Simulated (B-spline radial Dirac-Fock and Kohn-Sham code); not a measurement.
Elastic and transport cross sections of curium for electrons

These are calculated numbers from a radial atomic solver; the model is relativistic (Dirac) partial waves in the static field of the Dirac-Fock atom with Furness-McCarthy exchange, without polarisation or absorption potentials. Below a few hundred eV the neglected polarisation potential matters, most of all at small angles. σ_tr1 and σ_tr2 weight the cross section with 1 − P₁ and 1 − P₂ of cos θ; "backward" is the share scattered beyond 90°.

```csv
energy (eV),σ (a₀²),σ_tr1 (a₀²),σ_tr2 (a₀²),σ/σ_tr1,backward (%)
50,56.3,13.6,14.4,4.15,11
69,48.1,13.6,10.6,3.54,14
79.4,44.2,14.3,10.9,3.09,16
83.3,?,?,?,?,?
90.4,40.2,14.9,11.9,2.70,19
97.1,37.9,15.1,12.5,2.51,20
97.5,37.8,15.1,12.5,2.51,20
100,36.9,15.1,12.7,2.45,20
112,33.0,14.8,13.4,2.24,22
155,23.5,11.0,11.9,2.14,21
```

Question: Fill in the row for 83.3 eV.

Answer: σ = 42.8 a₀², σ_tr1 = 14.6 a₀², σ_tr2 = 11.2 a₀², σ/σ_tr1 = 2.94, backward 17 %. The ratio σ/σ_tr1 is roughly the number of elastic collisions that randomise the direction.
